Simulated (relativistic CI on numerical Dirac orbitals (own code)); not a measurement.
# Ions with 75 electrons, Re I to Th XVI

Calculated at this level of theory: Dirac-Coulomb-Breit CI, separate exchange-only KLI orbitals for each configuration, QED by a radiative potential, valence Slater integrals scaled by 0.9, P86 correlation energy added to each configuration (own radial code, finite nucleus).

Configuration list (outside the closed core [Kr] 4d10 4f14): 5s2.5p6.5d7, 5s2.5p6.5d6.6s, 5s2.5p6.5d6.5f, 5s2.5p5.5d8, 5s.5p6.5d8, 5s2.5p6.5d5.6s2, 5s2.5p6.5d6.6p. Double excitations out of closed p, d and f shells are left out; levels of such configurations are missing from the list, as are those of other unlisted configurations, and high levels can miss mixing partners.

Energies above each ion's lowest level, in cm⁻¹. Levels are followed by their leading LS label, which can pass from one level to another where the coupling changes.

```csv
Ion,5s2.5p6.5d7 4F_9/2,5s2.5p6.5d7 4P_5/2,5s2.5p6.5d7 4F_7/2,5s2.5p6.5d7 4F_3/2,5s2.5p6.5d7 4P_1/2,5s2.5p6.5d7 2G_9/2,5s2.5p6.5d7 2G_7/2
Re I,,,,,,,
Os II,6931.5,9217.7,10725.5,11070.7,15206.6,16979.6,21173.2
Ir III,0.0,12484.6,6562.9,8136.3,15920.5,15341.5,19898.8
Pt IV,0.0,16851.5,8788.7,15427.7,20283.2,18293.1,24597.1
Au V,0.0,20319.1,11200.9,18732.1,23990.9,21228.8,29015.8
Hg VI,0.0,23790.6,13844.5,22175.8,27654.4,24299.3,33468.8
Tl VII,0.0,27446.0,16736.5,25812.3,31425.1,27555.2,38044.4
Pb VIII,0.0,31339.0,19889.2,29663.3,35369.4,31028.8,42786.6
Bi IX,0.0,35490.3,23313.6,33745.9,39526.3,34743.7,47724.6
At XI,0.0,44613.7,31020.8,42669.0,48580.6,42972.1,58275.7
Rn XII,0.0,49607.0,35325.9,47540.6,53518.2,47517.8,63926.8
Fr XIII,0.0,54902.6,39946.9,52705.3,58751.8,52370.4,69851.2
Ra XIV,0.0,60512.9,44895.6,58178.4,64297.2,57544.1,76065.7
Ac XV,0.0,66450.4,50184.1,63974.2,70169.2,63052.4,82586.4
Th XVI,0.0,72729.2,55825.2,70108.0,76383.1,68909.5,89430.1
```

In the calculation the lowest level changes from 5s2.5p6.5d5.6s2 6S_5/2 to 5s2.5p6.5d6.6s 6D_9/2 at Os II; from 5s2.5p6.5d6.6s 6D_9/2 to 5s2.5p6.5d7 4F_9/2 at Ir III.

Between Z = 87 and 90 the energy of 5s2.5p6.5d7 4P_5/2 follows a local power law Z^8.3. For orientation: electrostatic splittings inside a shell grow about linearly with the screened charge, excitations that change n as its square, and fine structure as its fourth power; written in Z itself the exponents are larger, since the screened charge grows faster in proportion.

The members near neutrality are the least accurate: they can be off by several eV, miss lower levels of configurations outside the list, or start from a wrong lowest level.

Timing: 15 timed runs behind this took 0.98 to 1.9 s of wall time each (median 1.1 s), on one thread of AMD EPYC 7R43 (Zen 3). The hosts were shared, so the times are rough.
